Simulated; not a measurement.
The numbers below are computed, except where a source is named.
Ionisation ladder of europium, from Eu XXXIII to Eu XXXVIII. Each ion is in the ground configuration listed by NIST, and IE = E(next ion) - E(this ion). Code: a radial shooting solver on a logarithmic mesh with Libxc functionals. Model: Dirac Kohn-Sham, PBEsol, spin-unpolarised, spherical densities, finite nucleus; open shells are shared between the two j in proportion to 2j + 1; Fermi nuclear charge, rms radius 5.1115 fm.

species,configuration,"IE, Delta-SCF (eV)",-e(HOMO) (eV),HOMO,"IE, NIST (eV)",kind,error (eV)
Eu XXXIII,[Ar] 3d10 4s2 4p1,1270.9,1234.7,4p3/2,1296,theory,-25.1
Eu XXXIV,[Ar] 3d10 4s2,1414.7,1392.3,4s1/2,1406,theory,+8.7
Eu XXXV,[Ar] 3d10 4s1,1459.6,1437.1,4s1/2,1456.1,semi-emp.,+3.5
Eu XXXVI,[Ar] 3d10,2507.1,2443.6,3d5/2,2495,theory,+12.1
Eu XXXVII,[Ar] 3d9,2610.3,2545.8,3d5/2,2591,theory,+19.3
Eu XXXVIII,[Ar] 3d8,2715.1,2649.6,3d5/2,2697,theory,+18.1

Reference values: NIST Atomic Spectra Database (exp. = measured, semi-emp. = semi-empirical, theory = theoretical value adopted there). The ionisation energy per charge of the ion left behind rises most, in proportion, at Eu XXXVI ([Ar] 3d10), from 41.702 to 69.641 eV. Spin polarisation and multiplet splitting are left out, so open shells lie too high by an amount that depends on their filling. Sharing an open shell by 2j + 1 raises it above the true ground level by a part of the spin-orbit splitting, which enters the differences from NIST.

Beside tabulated values, note that spin-unpolarised runs miss the spin-polarisation part of the exchange energy of open shells.

Cost: 7 timed runs behind this needed 0.07 to 3 s of wall time each (median 0.07 s), on one thread (processor not recorded).
